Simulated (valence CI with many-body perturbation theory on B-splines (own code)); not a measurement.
The numbers below are computed, except where a source is named.
A CI+MBPT run for Mt⁵⁺

Level of theory: configuration interaction combined with many-body perturbation theory (CI+MBPT): four valence electrons over a frozen Dirac-Fock core [Rn] 5f14, a basis of 9 s, 9 p, 10 d, 8 f, 5 g, 3 h, 1 i functions for each j, with the one-electron correlation potential Σ1 (screened to all orders), the two-electron term Σ2, the three-electron term Σ3, Breit, model QED; selected single and double excitations, second order for the rest, scaled by the run's own slope (own B-spline code, finite nucleus).

Command, and the settings that its task file holds:

```sh
python run_cv.py task.json out
```

```
atom Mt  Z=109  mass_number=277  rms_radius_fm=6.0196
core [Rn] 5f14
valence 6d4
avg = 1
basis = L
breit = 1
cap = 40000
capref = 1200
cscale = 1
de = 0.0
dress = 0
eps = 2e-08
extrap = 1
h = 0.27
hh = 1
l2 = 3
lcore = 6
maxit = 60
n2 = 5
natural = 1
nlev = 60
nno = [6, 6, 7, 6, 4, 3, 1]
nroot = 26
nsp = [3, 3, 3, 2, 1, 0, 0]
pt2 = 1
qed = 1
rpa = 1
s1 = 1
s2 = 1
s3 = 1
screen = 1
tol = 2e-05
whole = 1
```

It took 7.7 min on 1 thread of Intel(R) Xeon(R) Processor @ 2.30GHz, on a shared host.

Log. The first blocks belong to the next ion, which gives the ionisation energy. Fields: 2J, parity (1 odd), roots, reference size, generating configurations, candidates as configurations/state functions, variational space P, stored matrix elements, Davidson steps; e2 is the range of second-order energies in hartree. The first line gives the box (bohr), its intervals, the orbitals and the steps of their self-consistent field. Window is the range of levels sought, series limit the energy at which the first omitted orbital would enter, core excitation an estimate of the first excitation out of the core, left out the lowest levels not solved, and shifts from estimates the range by which levels moved from their first estimate, all in cm⁻¹.

```
rmax 14.5 intervals 62 orbitals 81 references ['6d4', '6d3 7s', '6d2 7s2', '6d3 7p', '6d2 7s 7p'] scf 6 t 2.0
2J=3 par=0 roots 2 ref 36 generators 10 cand 7060/16374 P 1482/3646 nnz 3.4e+06 it 5
2J=3 par=0 roots 2 ref 36 generators 22 cand 14023/32779 P 2590/6362 nnz 7.6e+06 it 5
   second order: generators 50 cand 25444/61132 e2 -0.00005 -0.00003
reference levels 778, estimated 94, window 115474 1/cm; series limit 382060, core excitation 315048
2J=0 par=0 roots 7 ref 30 generators 10 cand 15197/30882 P 4402/8000 nnz 7.7e+06 it 7
2J=0 par=0 roots 7 ref 30 generators 53 cand 63853/162581 P 9739/20880 nnz 2.5e+07 it 9
   second order: generators 178 cand 164905/421910 e2 -0.00027 -0.00006
2J=2 par=0 roots 10 ref 55 generators 9 cand 14888/67530 P 1772/7998 nnz 1e+07 it 9
2J=2 par=0 roots 10 ref 55 generators 50 cand 63887/376234 P 6834/31839 nnz 1e+08 it 8
   second order: generators 176 cand 150995/985047 e2 -0.00041 -0.00012
2J=4 par=0 roots 16 ref 83 generators 13 cand 14254/74288 P 1300/7994 nnz 1e+07 it 8
2J=4 par=0 roots 16 ref 83 generators 58 cand 62497/514113 P 5232/30921 nnz 1.2e+08 it 11
   second order: generators 203 cand 153870/1440548 e2 -0.00098 -0.00035
2J=8 par=0 roots 13 ref 63 generators 13 cand 21972/210094 P 1137/7998 nnz 1.1e+07 it 8
2J=8 par=0 roots 13 ref 63 generators 68 cand 88198/1031219 P 4181/29434 nnz 1.2e+08 it 9
   second order: generators 202 cand 170814/2109892 e2 -0.00103 -0.00046
2J=6 par=0 roots 13 ref 72 generators 9 cand 20733/181272 P 1089/7998 nnz 1.2e+07 it 9
2J=6 par=0 roots 13 ref 72 generators 45 cand 67883/705799 P 3967/29184 nnz 1.2e+08 it 8
   second order: generators 172 cand 152946/1730983 e2 -0.00129 -0.00048
2J=10 par=0 roots 6 ref 33 generators 6 cand 14476/143562 P 1339/7999 nnz 1.1e+07 it 8
2J=10 par=0 roots 6 ref 33 generators 36 cand 50973/526153 P 4344/29482 nnz 1.2e+08 it 9
   second order: generators 130 cand 128346/1435370 e2 -0.00052 -0.00038
2J=12 par=0 roots 3 ref 18 generators 3 cand 6091/35392 P 1462/7999 nnz 1.3e+07 it 5
2J=12 par=0 roots 3 ref 18 generators 24 cand 48889/471923 P 4638/27566 nnz 1.1e+08 it 7
   second order: generators 94 cand 114132/1201464 e2 -0.00031 -0.00026
2J=4 par=1 roots 1 ref 86 generators 7 cand 15796/96452 P 1655/7858 nnz 9.9e+06 it 5
2J=4 par=1 roots 1 ref 86 generators 17 cand 30616/222804 P 3237/17065 nnz 3.2e+07 it 6
   second order: generators 50 cand 84339/681588 e2 -0.00027 -0.00027
left out: unestimated 167103, estimated 127323, shifts from estimates -82 to 162
operators 13.5
```

The Davidson iterations converged.

No measured levels were compared; by estimate terms of the open shell hold to 2 to 4 % of their energy, and close levels can change places; different configurations can be misplaced against each other by 1,000 to 8,000 cm⁻¹. Core correlation moves these levels by up to 14000 cm⁻¹, and in measured spectra 5 to 20 % of such shifts remained as error; rates that hang on mixing are uncertain with them. The start configuration was taken from a lighter ion of the sequence.

```
Valence energy                            : -13.01717 hartree
Ionisation energy                         : 67.135 eV
Reference configurations for the orbitals : 6d4, 6d3 7s, 6d2 7s2, 6d3 7p, 6d2 7s 7p
Radial orbitals                           : 81
Box radius                                : 14.52 bohr
Largest variational space                 : 31839
Lowest levels                             : (6d3/2^4) J=0 0.0, (6d3/2^3 6d5/2) J=1 16195, (6d3/2^3 6d5/2) J=2 24713, (6d3/2^3 6d5/2) J=4 27033, (6d3/2^3 6d5/2) J=3 28550, (6d3/2^2 6d5/2^2) J=0 39860, (6d3/2^2 6d5/2^2) J=2 [a] 41624, (6d3/2^2 6d5/2^2) J=4 [a] 42866, (6d3/2^2 6d5/2^2) J=3 [a] 44217, (6d3/2^2 6d5/2^2) J=1 44441, (6d3/2^2 6d5/2^2) J=5 48365, (6d3/2^3 7s) J=2 48467, (6d3/2^3 7s) J=1 50765, (6d3/2^2 6d5/2^2) J=6 51374 cm⁻¹
```

Levels are named by their leading jj configuration (3d3/2^4 stands for four electrons in 3d with j = 3/2), which in mixed levels can hold well under half, so a name can repeat and another be missing. Letters in brackets count levels of one name in rising energy.
